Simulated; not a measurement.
Values are calculated unless marked as measured or tabulated.
Q: Coulomb parameter of the 6d shell of the bohrium ion Bh3+ in the model configuration [Rn] 5f14 6d3 7s1, as a second difference U = [E(n + 0.5) + E(n - 0.5) - 2 E(n)] / (0.5)^2 with all orbitals relaxed. "Bare": the charge of the atom changes with n. "Screened": the 7s shell takes up the change at fixed total charge, which measures U(6d,6d) + U(7s,7s) - 2 U(6d,7s). Code: a radial shooting solver on a logarithmic mesh with Libxc functionals. Model: scalar-relativistic Kohn-Sham, SCAN, spin-unpolarised, spherical densities, finite nucleus; meta-GGA in the generalised Kohn-Sham scheme; Fermi nuclear charge, rms radius 5.97 fm (estimated from 0.836 A^(1/3) + 0.57 fm). Estimate both.

A: U(bare) = 11.184 eV, U(screened by 7s) = 0.217 eV, against the Slater integral F0(6d,6d) = 13.201 eV with frozen orbitals.

Run times: 5 timed runs behind this took 0.17 to 0.22 s of wall time each (median 0.21 s), on one thread (processor not recorded).
